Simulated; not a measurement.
Constitutional and geometric isomers with formula H5BSi2. Isolated molecules, 0 K electronic values unless said otherwise. One relaxed conformer stands for each flexible species; it need not be the lowest. Strings in code marks are SMILES.

Quantity: electronic energy of isomers of H5BSi2 relative to `B[SiH]=[SiH2]`; case `[H]/B=[SiH]\[SiH3]`. Reference level: composite: frozen-core CCSD(T) with HF/cc-pVQZ and the correlation energy extrapolated as X^-3 from cc-pVTZ and cc-pVQZ, plus CCSDT(Q) minus CCSD(T) in cc-pVDZ // PBE0-D3(BJ)/def2-TZVP, which gives 15.2 kcal/mol and has limits of its own. All levels are single points, each species at its own geometry of the level named after //, DFT without a dispersion term. Costs are rough core-time ratios to PBE, each species on one shared machine, summed over the species compared; in molecules this small the fixed start-up share makes them lower than scaling laws suggest.

Geometry of `[H]/B=[SiH]\[SiH3]` (neutral, multiplicity 1):

Cartesian coordinates (Å):
```xyz
8

B      1.9639    -0.0160    -0.6639
Si     0.7872    -0.6319     0.5997
Si    -1.2693     0.3514     0.1706
H      2.7577     0.5770    -1.3101
H      0.8908    -2.0617     0.9834
H     -2.1599    -0.5211    -0.6403
H     -0.9948     1.6091    -0.5745
H     -1.9755     0.6932     1.4350
```
Charge 0, multiplicity 1.

Levels: B3LYP/cc-pVTZ; CAM-B3LYP/cc-pVTZ; LC-ωPBE/cc-pVTZ; LDA/cc-pVTZ; PBE/cc-pVTZ; PBE0/cc-pVTZ; frozen-core CCSD(T)/6-31g; frozen-core CCSD(T)/cc-pVDZ; frozen-core CCSD(T)/cc-pVTZ; frozen-core CCSDT(Q)/6-31g; r2SCAN0/cc-pVTZ.

**Question.** With a budget of 30 times the cost of PBE, which level comes closest to the reference here?

**Answer.** frozen-core CCSD(T)/cc-pVTZ (+0.45 kcal/mol, about 10 times PBE). A close value for one case can rest on cancellation.
```json
[
 {"level": "frozen-core CCSD(T)/6-31g", "cost relative to PBE": "0.4", "difference from the reference (kcal/mol)": "+5.35"},
 {"level": "LDA/cc-pVTZ", "cost relative to PBE": "0.6", "difference from the reference (kcal/mol)": "+4.60"},
 {"level": "PBE/cc-pVTZ", "cost relative to PBE": "1", "difference from the reference (kcal/mol)": "+3.39"},
 {"level": "B3LYP/cc-pVTZ", "cost relative to PBE": "1", "difference from the reference (kcal/mol)": "+2.56"},
 {"level": "frozen-core CCSD(T)/cc-pVDZ", "cost relative to PBE": "1", "difference from the reference (kcal/mol)": "+0.66"},
 {"level": "PBE0/cc-pVTZ", "cost relative to PBE": "1", "difference from the reference (kcal/mol)": "+2.74"},
 {"level": "LC-ωPBE/cc-pVTZ", "cost relative to PBE": "1", "difference from the reference (kcal/mol)": "+0.69"},
 {"level": "CAM-B3LYP/cc-pVTZ", "cost relative to PBE": "1", "difference from the reference (kcal/mol)": "+1.64"},
 {"level": "r2SCAN0/cc-pVTZ", "cost relative to PBE": "2", "difference from the reference (kcal/mol)": "+2.34"},
 {"level": "frozen-core CCSDT(Q)/6-31g", "cost relative to PBE": "6", "difference from the reference (kcal/mol)": "+5.37"},
 {"level": "frozen-core CCSD(T)/cc-pVTZ", "cost relative to PBE": "10", "difference from the reference (kcal/mol)": "+0.45"}
]
```
